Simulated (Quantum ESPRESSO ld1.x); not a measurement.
The numbers below are computed, except where a source is named.
All-electron atom: Es41+ in [Kr] 4d10 4f11.75 5p0.25 (fractional occupations, a model configuration). Code: ld1.x of Quantum ESPRESSO 7.5. Model: Dirac Kohn-Sham, Slater X-alpha with alpha = 1, spin-unpolarised, spherical densities, point nucleus; open shells are shared between the two j in proportion to 2j + 1.

Unscreened Slater integrals over Kohn-Sham orbitals (hartree). Large and small components are both included. Empty in this configuration: 5s1/2.

\begin{tabular}{lr}
integral & value \\ \hline
F0(5p3/2,5p3/2) & 1.5926 \\
F2(5p3/2,5p3/2) & 0.84497 \\
F0(5p3/2,5p1/2) & 1.6592 \\
G2(5p3/2,5p1/2) & 0.81302 \\
F0(5p3/2,4f7/2) & 1.9451 \\
F2(5p3/2,4f7/2) & 0.65204 \\
G2(5p3/2,4f7/2) & 0.18414 \\
G4(5p3/2,4f7/2) & 0.17913 \\
F0(5p3/2,4f5/2) & 1.9510 \\
F2(5p3/2,4f5/2) & 0.64542 \\
G2(5p3/2,4f5/2) & 0.18114 \\
G4(5p3/2,4f5/2) & 0.17610 \\
F0(5p3/2,5s1/2) & 1.6659 \\
G1(5p3/2,5s1/2) & 1.0525 \\
F0(5p1/2,5p1/2) & 1.7417 \\
F0(5p1/2,4f7/2) & 2.0872 \\
G4(5p1/2,4f7/2) & 0.22463 \\
F0(5p1/2,4f5/2) & 2.0941 \\
G2(5p1/2,4f5/2) & 0.23547 \\
F0(5p1/2,5s1/2) & 1.7495 \\
G1(5p1/2,5s1/2) & 1.1950 \\
F0(4f7/2,4f7/2) & 3.1344 \\
F2(4f7/2,4f7/2) & 1.6641 \\
F4(4f7/2,4f7/2) & 1.0868 \\
F6(4f7/2,4f7/2) & 0.79547 \\
F0(4f7/2,4f5/2) & 3.1577 \\
F2(4f7/2,4f5/2) & 1.6727 \\
F4(4f7/2,4f5/2) & 1.0916 \\
G2(4f7/2,4f5/2) & 1.6515 \\
G4(4f7/2,4f5/2) & 1.0783 \\
G6(4f7/2,4f5/2) & 0.78915 \\
F0(4f7/2,5s1/2) & 2.1000 \\
G3(4f7/2,5s1/2) & 0.23761 \\
F0(4f5/2,4f5/2) & 3.1817 \\
F2(4f5/2,4f5/2) & 1.6822 \\
F4(4f5/2,4f5/2) & 1.0970 \\
F0(4f5/2,5s1/2) & 2.1067 \\
G3(4f5/2,5s1/2) & 0.23269 \\
F0(5s1/2,5s1/2) & 1.7579 \\
\end{tabular}

Cost: the run behind this took 0.84 s of wall time on one thread (processor not recorded).
